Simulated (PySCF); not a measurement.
Someone meant to run MP2/6-31G in PySCF on boric acid (H$_{3}$BO$_{3}$), singlet, geometry from GFN2-xTB.

PySCF was given this input:
```python
from pyscf import gto, scf, mp

mol = gto.M(
    atom='''
O 
B  1 1.349715
O  2 1.372252 1 118.263643
O  2 1.357240 1 117.581050 3 -179.999999
H  1 0.956606 2 113.215407 4 -180.000000
H  3 0.955520 2 117.439961 1 180.000000
H  4 0.955626 4 116.801725 1 180.000000
''',
    basis='6-31g',
    charge=0,
    spin=0,
    verbose=4,
)

mf = scf.RHF(mol)
mf.kernel()

pt = mp.MP2(mf)
pt.kernel()
print('E(MP2) = %.10f' % pt.e_tot)
mf.analyze()
```

The log (banner, timings and long lists left out):

```
number of NR cGTOs = 42
basis = 6-31g
ecp = {}

******** <class 'pyscf.scf.hf.RHF'> ********
method = RHF
initial guess = minao
damping factor = 0
level_shift factor = 0
DIIS = <class 'pyscf.scf.diis.CDIIS'>
diis_start_cycle = 1
diis_space = 8
diis_damp = 0
SCF conv_tol = 1e-09
SCF conv_tol_grad = None
SCF max_cycles = 50
direct_scf = True
direct_scf_tol = 1e-13
Set gradient conv threshold to 3.16228e-05
Initial guess from minao.
site-packages/pyscf/lib/linalg_helper.py:1407: UserWarning: site-packages/pyscf/scf/addons.py:379: matrix a is not strictly positive definite
  warnings.warn('%s:%s: matrix a is not strictly positive definite' %
Traceback (most recent call last):
  File "site-packages/pyscf/lib/linalg_helper.py", line 1401, in cho_solve
  File "site-packages/scipy/linalg/_basic.py", line 300, in solve
  File "site-packages/scipy/linalg/_basic.py", line 84, in _format_emit_errors_warnings
numpy.linalg.LinAlgError: A singular matrix detected: slice(s) [0] are singular.

During handling of the above exception, another exception occurred:

Traceback (most recent call last):
  File "input.py", line 20, in <module>
  File "<string>", line 2, in kernel
  File "site-packages/pyscf/scf/hf.py", line 2099, in scf
  File "site-packages/pyscf/scf/hf.py", line 127, in kernel
  File "site-packages/pyscf/scf/hf.py", line 2491, in get_init_guess
  File "site-packages/pyscf/scf/hf.py", line 2047, in get_init_guess
  File "site-packages/pyscf/scf/hf.py", line 1948, in init_guess_by_minao
  File "site-packages/pyscf/scf/hf.py", line 483, in init_guess_by_minao
  File "site-packages/pyscf/scf/addons.py", line 379, in project_mo_nr2nr
  File "site-packages/pyscf/lib/linalg_helper.py", line 1409, in cho_solve
  File "site-packages/scipy/linalg/_basic.py", line 300, in solve
  File "site-packages/scipy/linalg/_basic.py", line 84, in _format_emit_errors_warnings
numpy.linalg.LinAlgError: A singular matrix detected: slice(s) [0] are singular.
```

Problem. Find the mistake and give the fix.

Solution. Row 7 names one atom for both the bond and the angle. The program stops before any SCF cycle: `numpy.linalg.LinAlgError: A singular matrix detected: slice(s) [0] are singular.`. Mend: name two different atoms.
```diff
 H  3 0.955520 2 117.439961 1 180.000000
-H  4 0.955626 4 116.801725 1 180.000000
+H  4 0.955626 2 116.801725 1 180.000000
 ''',
```
The mended run converges to -251.48299 Eh.
